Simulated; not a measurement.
The numbers below are computed, except where a source is named.
Species: Ga+. Configuration: [Ar] 3d9 4s2 5s1 (not the ground configuration).

Level of theory: non-relativistic Kohn-Sham, exchange-only PBE, spin-polarised, spherical densities, point nucleus; open shells are filled with parallel spins first (a radial shooting solver on a logarithmic mesh with Libxc functionals).

Energy parts (eV):
part                   energy
total              -52297.064
kinetic             52297.064
electron-nucleus  -124604.930
Hartree             21982.364
exchange            -1971.563

Orbitals (lengths in bohr, moments of r in powers of bohr; <r^-3> diverges for s and p1/2):
orbital  occ.  eigenvalue (eV)   <1/r>  <r^-3>
1s up       1        -10115.90   30.51       -
1s down     1        -10115.89   30.51       -
2s up       1        -1256.541   6.675       -
2s down     1        -1255.715   6.678       -
2p up       3        -1115.986   6.644   843.8
2p down     3        -1115.378   6.647   844.4
3s up       1        -166.0505   2.154       -
3s down     1        -164.6155   2.151       -
3p up       3        -120.3593   2.033   113.2
3p down     3        -118.9366   2.030   112.7
3d up       5         -41.7596   1.722   12.65
3d down     4         -40.3697   1.713   12.53
4s up       1         -21.8523  0.6395       -
4s down     1         -21.4365  0.6367       -
4p up       0         -13.5479  0.5190   7.854
4p down     0         -13.1360  0.5229   7.924
5s up       1          -6.2130  0.2422       -
4d up       0          -4.8177  0.2658  0.2692

The highest occupied level is 5s up at -6.213 eV. The configuration is held as typed, so some empty levels lie below it. Virial ratio -V/T = 2.00000. Spin moment in Bohr magnetons: 2. Summed over all electrons, <r^2> = 52.31 bohr^2, which gives a Langevin (diamagnetic) susceptibility term of -41.4 x 10^-6 cm^3/mol. The density falls to 0.001 e/bohr^3 at r = 4.75 bohr. The spin density at the nucleus is 2.006 e/bohr^3 (1s -0.002, 2s -0.743, 3s 0.470, 4s 0.183, 5s 2.097), a Fermi contact field of 105 T.

The run behind this needed 0.13 s of wall time on one thread (processor not recorded).
